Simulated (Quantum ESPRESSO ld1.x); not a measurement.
Input file for ld1.x (Quantum ESPRESSO 7.5):

```
 &input
    zed=90.0,
    iswitch=1,
    rel=2,
    dft='PBESOL',
    config='[Rn] 6d2 7s2',
    rel_dist='energy',
    lsmall=.true.,
    prefix='ld1',
    max_out_wfc=37,
    file_charge='ld1.rho',
 /
```

Command: `OMP_NUM_THREADS=1 ld1.x < ld1.in > ld1.out`

Output (excerpt):

```
     Program LD1 v.7.5 starts

 classical turning point too close to mesh           7           0          -1
     --------------------------- All-electron run ----------------------------

     dirac relativistic calculation

     atomic number is 90.00
     dft =PBESOL   lsd =0 sic =0 latt =0  beta=0.20 tr2=1.0E-14
     Exchange-correlation= PBESOL
                           (   1   4  10   8   0   0   0)
     mesh =2139 r(mesh) =  99.90206 a.u. xmin = -8.00 dx = 0.00800
     1 Ry =  13.60569312 eV, c = 137.03599908

     n l j   nl                  e(Ry)          e(Ha)          e(eV)
     Spin orbit split results
     1 0 0.5 1S 1( 2.00)     -8068.7560     -4034.3780   -109781.0181
     2 0 0.5 2S 1( 2.00)     -1494.5252      -747.2626    -20334.0508
     2 1 0.5 2P 1( 2.00)     -1439.8645      -719.9322    -19590.3540
     2 1 1.5 2P 1( 4.00)     -1187.5362      -593.7681    -16157.2526
     3 0 0.5 3S 1( 2.00)      -374.4426      -187.2213     -5094.5517
     3 1 0.5 3P 1( 2.00)      -349.6770      -174.8385     -4757.5985
     3 1 1.5 3P 1( 4.00)      -291.8859      -145.9429     -3971.3099
     4 0 0.5 4S 1( 2.00)       -94.0725       -47.0363     -1279.9219
     4 1 0.5 4P 1( 2.00)       -83.0098       -41.5049     -1129.4053
     4 1 1.5 4P 1( 4.00)       -68.1082       -34.0541      -926.6586
     3 2 1.5 3D 1( 4.00)      -252.4490      -126.2245     -3434.7437
     3 2 2.5 3D 1( 6.00)      -240.5940      -120.2970     -3273.4477
     5 0 0.5 5S 1( 2.00)       -20.6962       -10.3481      -281.5862
     5 1 0.5 5P 1( 2.00)       -16.4866        -8.2433      -224.3118
     5 1 1.5 5P 1( 4.00)       -13.0649        -6.5324      -177.7566
     4 2 1.5 4D 1( 4.00)       -50.4230       -25.2115      -686.0397
     4 2 2.5 4D 1( 6.00)       -47.6683       -23.8341      -648.5601
     6 0 0.5 6S 1( 2.00)        -3.3392        -1.6696       -45.4321
     5 2 1.5 5D 1( 4.00)        -6.9205        -3.4603       -94.1588
     5 2 2.5 5D 1( 6.00)        -6.4176        -3.2088       -87.3153
     4 3 2.5 4F 1( 6.00)       -24.4644       -12.2322      -332.8550
     4 3 3.5 4F 1( 8.00)       -23.7621       -11.8810      -323.2998
     6 1 0.5 6P 1( 2.00)        -2.1274        -1.0637       -28.9445
     6 1 1.5 6P 1( 4.00)        -1.5507        -0.7753       -21.0977
     6 2 1.5 6D 1( 2.00)        -0.2409        -0.1204        -3.2776
     6 2 2.5 6D 1( 0.00)        -0.2033        -0.1017        -2.7662
     7 0 0.5 7S 1( 2.00)        -0.3209        -0.1604        -4.3654
     Averaged results
     1 0     1S 1( 2.00)     -8068.7560     -4034.3780   -109781.0181
     2 0     2S 1( 2.00)     -1494.5252      -747.2626    -20334.0508
     2 1     2P 1( 6.00)     -1271.6456      -635.8228    -17301.6197
     3 0     3S 1( 2.00)      -374.4426      -187.2213     -5094.5517
     3 1     3P 1( 6.00)      -311.1496      -155.5748     -4233.4061
     4 0     4S 1( 2.00)       -94.0725       -47.0363     -1279.9219
     4 1     4P 1( 6.00)       -73.0754       -36.5377      -994.2408
     3 2     3D 1(10.00)      -245.3360      -122.6680     -3337.9661
     5 0     5S 1( 2.00)       -20.6962       -10.3481      -281.5862
     5 1     5P 1( 6.00)       -14.2055        -7.1027      -193.2750
     4 2     4D 1(10.00)       -48.7702       -24.3851      -663.5519
     6 0     6S 1( 2.00)        -3.3392        -1.6696       -45.4321
     5 2     5D 1(10.00)        -6.6188        -3.3094       -90.0527
     4 3     4F 1(14.00)       -24.0631       -12.0315      -327.3949
     6 1     6P 1( 6.00)        -1.7429        -0.8714       -23.7133
     6 2     6D 1( 2.00)        -0.2183        -0.1092        -2.9708
     7 0     7S 1( 2.00)        -0.3209        -0.1604        -4.3654

     final scf error:  7.4E-15 reached in  35 iterations

     Etot =  -53059.845821 Ry,  -26529.922910 Ha, -721915.979391 eV

     Ekin =   64355.378953 Ry,   32177.689476 Ha,  875599.536846 eV
     Encl = -136369.109760 Ry,  -68184.554880 Ha,-1855396.258857 eV
     Eh   =   19859.628595 Ry,    9929.814298 Ha,  270204.012206 eV
     Exc  =    -905.743609 Ry,    -452.871804 Ha,  -12323.269587 eV
```

Run on one thread of a shared host, so times are rough (Intel(R) Xeon(R) Processor @ 2.60GHz): 0.99 s of CPU time, 1 s wall, 35 iterations on 2139 mesh points.
